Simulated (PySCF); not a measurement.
Isomers of C5H8N2Si side by side.

PySCF, PBE0/def2-SVPD, density fitting, gas phase; each molecule at its own GFN2-xTB geometry, one conformer. Singlet excitations by full TDDFT with frozen cores and triplets by Tamm–Dancoff TDDFT. 

Torsions of the conformers computed, which needn't be the lowest (atom-mapped SMILES):
- `[CH:1]#[C:2][CH2:3][NH:4][CH2:5][SiH2:6][C:7]#[N:8]`: C2–C3–N4–C5 -78°, C3–N4–C5–Si6 65°, N4–C5–Si6–C7 44°
- `[N:1]#[C:2][CH2:3][CH2:4][C@H:5]([SiH3:6])[C:7]#[N:8]`: C2–C3–C4–C5 64°, C3–C4–C5–Si6 -175°
- `[CH2:1]=[N:2][SiH2:3][n:4]1[cH:5][cH:6][cH:7][cH:8]1`: C1–N2–Si3–N4 128°, N2–Si3–N4–C5 47°
- `[SiH3:1][NH:2][c:3]1[cH:4][cH:5][cH:6][n:7][cH:8]1`: Si1–N2–C3–C4 -179°
- `[CH3:1][C:2]#[C:3][Si@@H:4]([NH2:5])[CH2:6][C:7]#[N:8]`: C3–Si4–C6–C7 -169°, H–N5–Si4–C3 160°, H–N5–Si4–C3 -59°

Reference: `C#CCNC[SiH2]C#N`, with HOMO energy -6.78 eV, LUMO energy -0.48 eV, lowest singlet excitation 5.20 eV, lowest triplet excitation 4.91 eV, mean polarisability 92.6 au and dipole moment 3.42 D.

Changes against it:

| molecule | Δ electronic energy (kcal/mol) | Δ HOMO energy (eV) | Δ LUMO energy (eV) | Δ lowest singlet excitation (eV) | Δ lowest triplet excitation (eV) | Δ mean polarisability (au) | Δ dipole moment (D) |
| --- | --- | --- | --- | --- | --- | --- | --- |
| C=N[SiH2]n1cccc1 | -66.2 | +0.69 | -0.74 | -1.24 | -1.52 | +3.8 | -0.61 |
| [SiH3]Nc1cccnc1 | -77.5 | +0.45 | -0.22 | -0.49 | -1.24 | +6.8 | -0.19 |
| CC#C[Si@@H](N)CC#N | -49.6 | -0.91 | +0.21 | +0.73 | +0.05 | +4.3 | +1.74 |

Rows whose labels were lost:

```json
{"row": "P", "Δ electronic energy (kcal/mol)": "-40.7", "Δ HOMO energy (eV)": "+0.26", "Δ LUMO energy (eV)": "-1.16", "Δ lowest singlet excitation (eV)": "-1.95", "Δ lowest triplet excitation (eV)": "-2.38", "Δ mean polarisability (au)": "+3.4", "Δ dipole moment (D)": "+1.09"}
{"row": "Q", "Δ electronic energy (kcal/mol)": "-38.8", "Δ HOMO energy (eV)": "-2.22", "Δ LUMO energy (eV)": "+0.18", "Δ lowest singlet excitation (eV)": "+2.18", "Δ lowest triplet excitation (eV)": "+1.38", "Δ mean polarisability (au)": "-2.1", "Δ dipole moment (D)": "+0.88"}
```

Task: Which row belongs to which of `Cc1cnncc1[SiH3]` and `N#CCC[C@H]([SiH3])C#N`?

Result: P = `Cc1cnncc1[SiH3]` and Q = `N#CCC[C@H]([SiH3])C#N`. P and Q are told apart most clearly by the lowest singlet excitation (-1.95 against +2.18 eV).

Run times: 6 timed runs behind this (TDDFT PBE0/def2-SVPD; inputs of 16 atoms) took 40 s to 2 min of wall time each (median 54 s), on one thread of Arm Neoverse N1 or Arm Neoverse V2 (where recorded). Some hosts were shared, so the times are rough.
